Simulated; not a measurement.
Reactions of CH₇GaGe, SMILES `[GaH2][CH2][GeH3]`.

Computed with an electronic-structure code on PBE0-D4/def2-TZVP structures; ΔE is electronic, products minus reactants. CCSD(T)/CBS is the MP2 limit (def2-TZVPP, def2-QZVPP) plus CCSD(T) − MP2 in def2-TZVPP, frozen cores. This one scheme is used for every species. Functionals use def2-TZVPP. For Br, Ga, Ge outer-core shells are correlated without core-valence functions, which leaves a few kJ/mol of doubt a bond. Scalar relativity is left out up to krypton. One conformer a species, not always the lowest. Close contacts that the SMILES don't draw, and that count in the energies: Ga···Cl 2.78 Å in `Cl[SiH2][CH2][GaH2]`.

```
                                                                                  reaction  CCSD(T)/CBS(def2) (kJ/mol)
               `[GaH2][CH2][GeH3]` + `C=CS[SiH2]C` → `C[SiH2][S][GaH2]` + `C=C[CH2][GeH3]`                        -120
                `[GaH2][CH2][GeH3]` + `ClB1C[SiH2]1` → `ClB1C[SiH]1[GeH3]` + `[CH3][GaH2]`                         -30
                                `[GaH2][CH2][GeH3]` + `BN` → `B[NH][GaH2]` + `[CH3][GeH3]`                         -44
             `[GaH2][CH2][GeH3]` + `OC(O)O[SiH3]` → `OC(O)[O][GeH3]` + `[SiH3][CH2][GaH2]`                           ?
                         `[GaH2][CH2][GeH3]` + silanol → `[SiH3][O][GeH3]` + `[CH3][GaH2]`                         -37
`[GaH2][CH2][GeH3]` + `FC([SiH3])[SiH2]Cl` → `F[CH]([SiH3])[GeH3]` + `Cl[SiH2][CH2][GaH2]`                           ?
 `[GaH2][CH2][GeH3]` + `C[SiH2][SiH2][AlH2]` → `[AlH2][SiH2][SiH2][GaH2]` + `C[CH2][GeH3]`                           ?
                  `[GaH2][CH2][GeH3]` + `BN[SiH2]F` → `B[NH][GaH2]` + `F[SiH2][CH2][GeH3]`                           3
                                           `[GaH2][CH2][GeH3]` + H₂ → `[CH3][GaH2]` + GeH₄                         -21
           `[GaH2][CH2][GeH3]` + `C=C([SiH3])Br` → `C=[C]([GeH3])Br` + `[SiH3][CH2][GaH2]`                           0
```

Problem. Fill in the missing values. (An estimate is asked.)

Solution. The program gave: `[GaH2][CH2][GeH3]` + `OC(O)O[SiH3]` → `OC(O)[O][GeH3]` + `[SiH3][CH2][GaH2]`: +46.5 kJ/mol; `[GaH2][CH2][GeH3]` + `FC([SiH3])[SiH2]Cl` → `F[CH]([SiH3])[GeH3]` + `Cl[SiH2][CH2][GaH2]`: -23.0 kJ/mol; `[GaH2][CH2][GeH3]` + `C[SiH2][SiH2][AlH2]` → `[AlH2][SiH2][SiH2][GaH2]` + `C[CH2][GeH3]`: +19.6 kJ/mol.

Largest T1 diagnostic: 0.014, for `[AlH2][SiH2][SiH2][GaH2]`.

Wall-clock times of runs on species here (2 to 13 atoms): PBE0-D4/def2-TZVPP single point (27 runs), 0.05 to 6.5 s each on 2 to 4 threads; CCSD(T)/def2-QZVPP single point (4 runs), 0.15 to 33 s each on 2 threads, plus one NVIDIA H100 GPU for one of the runs; PBE0-D4/def2-TZVP relaxation (27 runs), 0.15 s to 3.2 min each on 2 to 4 threads, plus one NVIDIA H100 GPU for one of the runs; CCSD(T)/def2-TZVPP single point (27 runs), 0.1 s to 6.8 min each on 2 to 4 threads, plus one NVIDIA H100 GPU for one of the runs. They ran on various AMD EPYC, Arm Neoverse and Intel Xeon processors (where recorded). Some hosts and some GPUs were shared with other jobs. The program was a development build.
